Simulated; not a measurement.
Calculated with an electronic-structure code (gas phase, PBE0-D4/def2-TZVP geometries, no zero-point term in ΔE). CBS: MP2 limit from def2 TZ/QZ plus the TZ coupled-cluster correction, frozen cores. Functionals use def2-TZVPP. def2 core potentials past Kr. For Hf outer-core shells are correlated without core-valence functions, which leaves a few kJ/mol of doubt a bond. Scalar relativity is left out up to krypton. One conformer a species, not always the lowest.

Consider the formal exchange of groups at the Si–O bond: `[SiH3][O][Hf]([Cl])([Cl])[Cl]` + `F[CH2][ZnH]` → `F[CH]([SiH3])[ZnH]` + `[OH][Hf]([Cl])([Cl])[Cl]`.

`[SiH3][O][Hf]([Cl])([Cl])[Cl]`:

```xyz
9

Si   -0.320   -0.958   -1.547
O    -0.034   -0.100   -0.166
Hf    0.295    0.883    1.425
Cl    1.237   -0.558    3.001
Cl    1.767    2.624    0.925
Cl   -1.737    1.730    2.203
H    -1.782   -1.163   -1.689
H     0.372   -2.267   -1.449
H     0.203   -0.191   -2.703
```

`F[CH2][ZnH]`:

Cartesian coordinates in Å:
```
F -0.837 -0.724 1.307
C 0.219 -0.065 0.660
Zn -0.249 0.198 -1.237
H 1.117 -0.678 0.795
H 0.390 0.877 1.190
H -0.639 0.392 -2.716
```

`F[CH]([SiH3])[ZnH]`:

Cartesian coordinates in Å:
```
F -0.574 1.457 1.170
C 0.272 0.638 0.386
Si -0.276 -1.155 0.497
Zn 0.274 1.352 -1.457
H 1.283 0.725 0.805
H -1.629 -1.329 -0.099
H 0.702 -1.942 -0.309
H -0.301 -1.676 1.890
H 0.249 1.931 -2.883
```

`[OH][Hf]([Cl])([Cl])[Cl]`:

Cartesian coordinates in Å:
```
O -0.054 1.413 0.439
Hf 0.014 -0.383 -0.119
Cl 0.565 -0.463 -2.388
Cl 1.636 -1.514 1.126
Cl -2.075 -1.374 0.222
H -0.087 2.322 0.720
```

CCSD(T)/CBS gives +1.23 eV.

Q: Another level gave +1.26 eV. Which?
A. CAM-B3LYP/def2-TZVPP
B. r2SCAN0-D4/def2-TZVPP
C. LC-ωPBE/def2-TZVPP
D. revPBE/def2-TZVPP

A: A. CAM-B3LYP 1.26, revPBE 1.09, LC-ωPBE 1.14, r2SCAN0-D4 1.20 eV.

Largest T1 diagnostic among the species: 0.015.

In def2-TZVPP, CCSD(T) changes the Hartree–Fock value by −0.19 eV (the triples alone add −0.03 eV) and MP2 changes it by −0.16 eV. From BLYP to BHLYP (50 % exact exchange), in def2-TZVPP and without D4, ΔE moves by +0.12 eV. Leaving LDA and LC-ωPBE aside and taking each functional with its dispersion term where it has one, the values, not all of them listed here, spread over 0.27 eV, from revPBE-D4 to BHLYP-D4. LDA lies −0.07 eV from PBE without D4.

CCSD(T)/CBS has its own doubt, a few kJ/mol and more with outer-core shells, so smaller differences from it don't rank the levels.

Wall-clock times of runs on species here (6 to 9 atoms): revPBE-D4/def2-TZVPP single point (4 runs), 1.9 to 5.5 s each on 2 to 4 threads, plus one NVIDIA H100 GPU for one of the runs; LC-wPBE/def2-TZVPP single point (4 runs), 2.5 to 5.5 s each on 2 to 4 threads, plus one NVIDIA H100 GPU for one of the runs; r2SCAN0-D4/def2-TZVPP single point (4 runs), 3.7 to 7.5 s each on 2 to 4 threads, plus one NVIDIA H100 GPU for one of the runs; PBE0-D4/def2-TZVP vibrational analysis (4 runs), 54 s to 2.2 min each on 2 to 4 threads, plus one NVIDIA H100 GPU for one of the runs. They ran on various AMD EPYC, Arm Neoverse and Intel Xeon processors (where recorded). Some hosts and some GPUs were shared, and the program was a development build.
